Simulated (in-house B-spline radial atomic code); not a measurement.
# RPA and G0W0 on r2SCAN0: At VII (At6+)

Configuration [Xe] 4f14 5d10 6s1, highest spin, mean-field start r2SCAN0. Computed with a B-spline radial code for spherical atoms: all electrons, scalar-relativistic (spin-free one-electron X2C), finite nucleus, each spin shell either full or empty, empty states to l = 9 with an (l + 1/2)⁻⁴ tail; G0W0 by contour deformation at full frequency.

Without the two-electron picture change, the correlation of inner shells comes somewhat too large for so heavy an element.

Command:
```bash
python run_gw.py task.json out
```
Settings (radii: box in bohr, nucleus in fm):
```
Z                        85
electrons                79
configuration            [Xe] 4f14 5d10 6s1
hamiltonian              x2c
method                   r2scan0
lmax                     9
rms_radius               5.53912
spin_polarised           True
box_radius               9.29
intervals                66
ion_configuration        [Xe] 4f14 5d10
```

Run time, properties included: 12 s on 1 thread of AMD EPYC 7R43 64-Core Processor, on a shared host.

Energies (hartree):

```
                                     term         value
                         mean-field total  -22865.57351
Hartree-Fock functional on these orbitals  -22859.67721
                      direct second order       -7.9179
                    second-order exchange         1.966
                         SOSEX correction        1.8692
```

(1) What is the RPA correlation energy, and what remains with SOSEX?

Quasi-particle levels (eV):

```csv
level,occupied,mean field,Σx - vxc,Σc,QP weight,G0W0
6s up,yes,-83.13,-2.35,?,?,?
5d down,yes,-111.28,-6.49,-0.31,0.965,-118.09
5d up,yes,-111.80,-6.51,-0.39,0.858,-118.71
6s down,no,-77.83,6.47,-3.04,0.972,-74.40
```

G0W0 = mean field + (Σx - vxc) + Σc, with Σc (partial-wave tail included) taken at the quasi-particle energy. Only the outer levels were computed. Levels of low weight are left out.

(2) Where does G0W0 put 6s up?

(3) What does it cost to remove one electron (to [Xe] 4f14 5d10) by differences of total energies, each species on its own start (correlation terms add to the Hartree-Fock functional)?

Answers

(1) RPA gives -7.0778 hartree (-2.44 eV per electron); RPA + SOSEX gives -5.2087, and the second-order doubles -5.9519 hartree (no singles). RPA lacks exchange-type terms and so overcorrelates at short range.

(2) At -87.83 eV, with Σc = -2.34 eV and a quasi-particle weight of 0.976. The tabulated removal energy is 85.1 ± 2 eV (NIST, tabulated theory); the calculation leaves out spin-orbit coupling, Breit and QED terms, and what these don't explain is the method's own error.

(3) r2SCAN0 87.17 eV, Hartree-Fock functional 85.13 eV, + RPA 87.58 eV, + RPA + SOSEX 86.92 eV, + second order 88.04 eV. Tabulated: 85.1 ± 2 eV (NIST, tabulated theory); the calculation leaves out spin-orbit coupling, Breit and QED terms, and what these don't explain is the method's own error.
